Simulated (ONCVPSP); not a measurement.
**Scattering properties, ONCV potential for thulium (Tm)**

- Element: Tm (Z = 69)
- Generator: ONCVPSP 4.0.1
- Type: optimised norm-conserving Vanderbilt (ONCV)
- Functional: PBEsol
- Relativity: scalar-relativistic
- Frozen core: [Kr] 4d10 4f13
- Valence charge: 10
- Reference configuration: 5s2 5p6 6s2
- Partial waves: 5s+6s: rc 1.70 bohr, ncon 4, nbas 8, qcut 7.1 1/bohr, 2 projectors; 5p: rc 1.65 bohr, ncon 5, nbas 8, qcut 5.6 1/bohr, 2 projectors, debl 3.1 Ha; d scattering state at 0.21 Ha: rc 1.45 bohr, ncon 3, nbas 7, qcut 7.6 1/bohr, 1 projector
- Local potential: polynomial inside 1.15 bohr (lpopt 5, dvloc0 0 Ha)
- Core correction: Teter function fitted to the true core (icmod 2), fcfact 0.75

In the d channel the program set the typed energies aside and used 0.050 Ha.

The phase is arctan(r·R′/R) of the radial function R(r), unwrapped; energies in Ha, scanned from -3 to 5 Ha. A pole is an energy at which the radial function vanishes at the test radius. The pseudo phase is shifted by a multiple of π to meet the all-electron one at the reference energy, and phase errors are pseudo minus all-electron; the curves can meet again beyond the range given. Levels narrower than the energy grid can be missing from the lists of poles.

```
channel  radius (bohr)  reference energy (Ha)  poles, all-electron  poles, pseudo  unbroken range about the reference energy with phases within 0.05 rad  phase error 1 Ha above the reference energy (rad)
      s           1.73                  -0.14                -1.18    -1.18, 1.95                                                              below 1.8                                             -0.000
      p           1.68                  -0.99                 0.52           0.52                                                        the whole range                                             -0.000
      d           1.47                   0.05                 4.61           3.57                                                              below 3.0                                             -0.013
```

Note: no bound ghost flagged; GHOST(+) flagged for s at 52.9 eV, p at 266.0 eV.

Phases in the p channel:

```csv
E (Ha),all-electron,pseudo
-2.98,1.014,1.013
-2.54,0.821,0.821
-2.10,0.408,0.407
-1.66,-0.366,-0.366
-1.22,-0.982,-0.982
-0.78,-1.268,-1.268
-0.34,-1.416,-1.416
0.10,-1.507,-1.507
0.54,-1.573,-1.573
0.98,-1.627,-1.627
1.42,-1.677,-1.677
1.86,-1.728,-1.728
2.30,-1.786,-1.786
2.74,-1.862,-1.862
3.18,-1.973,-1.973
3.62,-2.160,-2.163
4.06,-2.532,-2.543
4.50,-3.221,-3.252
4.94,-3.858,-3.888
```

Run time: the ONCVPSP run behind this took 4.4 s of wall time on one thread (processor not recorded).
